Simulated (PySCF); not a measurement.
Al(F)2(Cl)(SH2) (AlClF₂H₂S), SMILES S.[Al]([Cl])([F])[F] (of its parts, which are bonded in the computed structure), neutral, multiplicity 1.

Geometry optimised at PBE0-D3(BJ)/def2-SVP. The structure was generated by enumeration; whether it is a known compound was not checked.

These are TDA-PBE/def2-SVPD (PySCF) values and carry that method's errors.

Vertical excitations. Gas-phase values at a fixed geometry.

Problem. Give excitation energies, oscillator strengths and character. (The exact figures need the calculation; the answer reports its results.)

Solution. 
| state | energy (eV) | λ (nm) | f | main pairs |
|---|---|---|---|---|
| S1 | 5.80 | 214 | 0.003 | HOMO→LUMO 100 % |
| S2 | 5.86 | 211 | 0.001 | HOMO−1→LUMO 100 % |
| S3 | 6.11 | 203 | 0.006 | HOMO→LUMO+1 99 % |
| S4 | 6.23 | 199 | 0.038 | HOMO−1→LUMO+1 98 % |
| S5 | 6.66 | 186 | 0.000 | HOMO−2→LUMO 99 % |
| S6 | 7.01 | 177 | 0.058 | HOMO−2→LUMO+1 81 %, HOMO→LUMO+2 14 % |
| S7 | 7.02 | 177 | 0.014 | HOMO→LUMO+2 84 % |
| S8 | 7.11 | 174 | 0.002 | HOMO−3→LUMO 98 % |
| S9 | 7.13 | 174 | 0.032 | HOMO−1→LUMO+2 89 % |
| S10 | 7.20 | 172 | 0.001 | HOMO−4→LUMO 97 % |
| T1 | 5.74 | 216 | 0 | HOMO→LUMO 67 %, HOMO−1→LUMO 32 % |
| T2 | 5.78 | 215 | 0 | HOMO−1→LUMO 66 %, HOMO→LUMO 33 % |
| T3 | 6.07 | 204 | 0 | HOMO→LUMO+1 80 %, HOMO−1→LUMO+1 19 % |
| T4 | 6.09 | 204 | 0 | HOMO−1→LUMO+1 80 %, HOMO→LUMO+1 19 % |
Triplets are in the Tamm–Dancoff approximation.
